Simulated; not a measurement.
Reactions of `FC[TeH]`.

Program: an electronic-structure code. Geometries: PBE0-D4/def2-TZVP. ΔE: electronic, gas phase. CBS: MP2 limit from def2 TZ/QZ plus the TZ coupled-cluster correction, frozen cores. This one scheme is used for every species. Functionals use def2-TZVPP. def2 core potentials past Kr. For Te outer-core shells are correlated without core-valence functions, which leaves a few kJ/mol of doubt a bond. Each species was taken in one conformer, which may not be the lowest.

```json
{"reaction": "`FC[TeH]` + PH₃ → `P[TeH]` + fluoromethane", "HF/CBS(def2) (eV)": "-0.83", "MP2/CBS(def2) (eV)": "-0.79", "ωB97X-V (eV)": "-0.71", "CCSD(T)/CBS(def2) (eV)": "-0.74"}
{"reaction": "`FC[TeH]` + `NBO` → `NB(O)CF` + H₂Te", "HF/CBS(def2) (eV)": "-0.48", "MP2/CBS(def2) (eV)": "-0.30", "ωB97X-V (eV)": "-0.42", "CCSD(T)/CBS(def2) (eV)": "-0.35"}
{"reaction": "`FC[TeH]` + `BN` → `BNC[TeH]` + H–F", "HF/CBS(def2) (eV)": "-0.09", "MP2/CBS(def2) (eV)": "-0.47", "ωB97X-V (eV)": "-0.20", "CCSD(T)/CBS(def2) (eV)": "-0.37"}
{"reaction": "`FC[TeH]` + H₂ → H₂Te + fluoromethane", "HF/CBS(def2) (eV)": "-0.95", "MP2/CBS(def2) (eV)": "-0.52", "ωB97X-V (eV)": "-0.66", "CCSD(T)/CBS(def2) (eV)": "-0.59"}
```

Largest T1 diagnostic: 0.013, for PH₃.

Wall-clock times of runs on species here (2 to 10 atoms): PBE0-D4/def2-TZVPP single point (11 runs), 0.05 to 2.6 s each on 2 to 4 threads; PBE0-D4/def2-TZVP vibrational analysis (9 runs), 0.15 to 62 s each on 2 threads. They ran on various AMD EPYC, Arm Neoverse and Intel Xeon processors (where recorded). Some hosts were shared with other jobs. The program was a development build.
